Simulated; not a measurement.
System: C3H11NSi, net charge 0, singlet state. SMILES: CC[SiH2]NC

Atoms: C1, C2, Si3, N4, C5, H6, H7, H8, H9, H10, H11, H12, H13, H14, H15, H16. Bonds: C1-C2, C1-H6, C1-H7, C1-H8, C2-Si3, C2-H9, C2-H10, Si3-N4, Si3-H11, Si3-H12, N4-C5, N4-H13, C5-H14, C5-H15, C5-H16.

Optimised bond lengths (Å) and angles (degrees) at several levels: HF/def2-TZVP with the program; SVWN5/def2-TZVP with the program; r2SCAN/def2-TZVP with the program.

```json
[
 {"coordinate": "C1-C2", "HF/def2-TZVP": "1.532", "SVWN5/def2-TZVP": "1.513", "r2SCAN/def2-TZVP": "(withheld)"},
 {"coordinate": "C1-H6", "HF/def2-TZVP": "1.085", "SVWN5/def2-TZVP": "1.103", "r2SCAN/def2-TZVP": "(withheld)"},
 {"coordinate": "C1-H8", "HF/def2-TZVP": "1.084", "SVWN5/def2-TZVP": "1.103", "r2SCAN/def2-TZVP": "(withheld)"},
 {"coordinate": "C2-Si3", "HF/def2-TZVP": "1.880", "SVWN5/def2-TZVP": "1.861", "r2SCAN/def2-TZVP": "(withheld)"},
 {"coordinate": "C2-H9", "HF/def2-TZVP": "1.089", "SVWN5/def2-TZVP": "1.106", "r2SCAN/def2-TZVP": "(withheld)"},
 {"coordinate": "Si3-N4", "HF/def2-TZVP": "1.712", "SVWN5/def2-TZVP": "1.715", "r2SCAN/def2-TZVP": "(withheld)"},
 {"coordinate": "Si3-H11", "HF/def2-TZVP": "1.480", "SVWN5/def2-TZVP": "1.499", "r2SCAN/def2-TZVP": "(withheld)"},
 {"coordinate": "Si3-H12", "HF/def2-TZVP": "1.487", "SVWN5/def2-TZVP": "1.509", "r2SCAN/def2-TZVP": "(withheld)"},
 {"coordinate": "C2-C1-H6", "HF/def2-TZVP": "111.3", "SVWN5/def2-TZVP": "111.3", "r2SCAN/def2-TZVP": "(withheld)"},
 {"coordinate": "C2-C1-H7", "HF/def2-TZVP": "111.4", "SVWN5/def2-TZVP": "112.4", "r2SCAN/def2-TZVP": "(withheld)"},
 {"coordinate": "C2-C1-H8", "HF/def2-TZVP": "111.3", "SVWN5/def2-TZVP": "111.0", "r2SCAN/def2-TZVP": "(withheld)"},
 {"coordinate": "H6-C1-H7", "HF/def2-TZVP": "107.5", "SVWN5/def2-TZVP": "107.5", "r2SCAN/def2-TZVP": "(withheld)"},
 {"coordinate": "H6-C1-H8", "HF/def2-TZVP": "107.4", "SVWN5/def2-TZVP": "106.4", "r2SCAN/def2-TZVP": "(withheld)"}
]
```

Task: Complete the blanks.

Result: 
- C1-C2, r2SCAN/def2-TZVP: 1.531
- C1-H6, r2SCAN/def2-TZVP: 1.093
- C1-H8, r2SCAN/def2-TZVP: 1.093
- C2-Si3, r2SCAN/def2-TZVP: 1.874
- C2-H9, r2SCAN/def2-TZVP: 1.097
- Si3-N4, r2SCAN/def2-TZVP: 1.723
- Si3-H11, r2SCAN/def2-TZVP: 1.489
- Si3-H12, r2SCAN/def2-TZVP: 1.498
- C2-C1-H6, r2SCAN/def2-TZVP: 111.2
- C2-C1-H7, r2SCAN/def2-TZVP: 111.8
- C2-C1-H8, r2SCAN/def2-TZVP: 111.1
- H6-C1-H7, r2SCAN/def2-TZVP: 107.6
- H6-C1-H8, r2SCAN/def2-TZVP: 107.1
